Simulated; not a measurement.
U LXXXI, 12 electrons, occupied as [Ne] 3s2. All-electron calculation, scalar-relativistic Kohn-Sham, LDA (Slater exchange, VWN5 correlation), spin-polarised, spherical densities, finite nucleus; Fermi nuclear charge, rms radius 5.8571 fm. Program: a radial shooting solver on a logarithmic mesh with Libxc functionals.

Radial electron density D(r) = 4 pi r^2 rho(r):

| r (bohr) | D(r) (e/bohr) |
|---|---|
| 0.001773 | 44.53 |
| 0.001967 | 50.10 |
| 0.002183 | 56.15 |
| 0.002442 | 63.15 |
| 0.002709 | 70.07 |
| 0.003006 | 77.31 |
| 0.003362 | 85.36 |
| 0.003731 | 92.92 |
| 0.00414 | 100.4 |
| 0.00463 | 108.1 |
| 0.005138 | 114.7 |
| 0.005701 | 120.5 |
| 0.006377 | 125.5 |
| 0.007075 | 128.7 |
| 0.007851 | 130.4 |
| 0.008781 | 130.3 |
| 0.009744 | 128.5 |
| 0.01081 | 125.2 |
| 0.01209 | 120.3 |
| 0.01342 | 115.1 |
| 0.01489 | 110.1 |
| 0.01665 | 105.8 |
| 0.01848 | 103.8 |
| 0.0205 | 104.5 |
| 0.02293 | 108.8 |
| 0.02545 | 115.8 |
| 0.02824 | 125.1 |
| 0.03158 | 136.1 |
| 0.03505 | 145.2 |
| 0.03889 | 151.1 |
| 0.04349 | 151.6 |
| 0.04826 | 145.5 |
| 0.05355 | 133.0 |
| 0.0599 | 113.7 |
| 0.06646 | 92.98 |
| 0.07375 | 72.50 |
| 0.08249 | 53.68 |
| 0.09153 | 40.84 |
| 0.1016 | 32.55 |
| 0.1136 | 27.34 |
| 0.126 | 24.07 |
| 0.1399 | 20.75 |
| 0.1564 | 16.40 |
| 0.1736 | 11.88 |
| 0.1926 | 7.628 |
| 0.2154 | 4.063 |
| 0.239 | 1.936 |
| 0.2652 | 0.7823 |
| 0.2967 | 0.2410 |
| 0.3292 | 0.06571 |
| 0.3653 | 0.01441 |
| 0.4086 | 0.002148 |
| 0.4533 | 0.0002783 |

D(r) has 2 maxima, at r = 0.00830, 0.0415 bohr, and minima at 0.0189 bohr, inside which lie 1.95 electrons.

Run time: the calculation behind this took 0.11 s of wall time on one thread (processor not recorded).
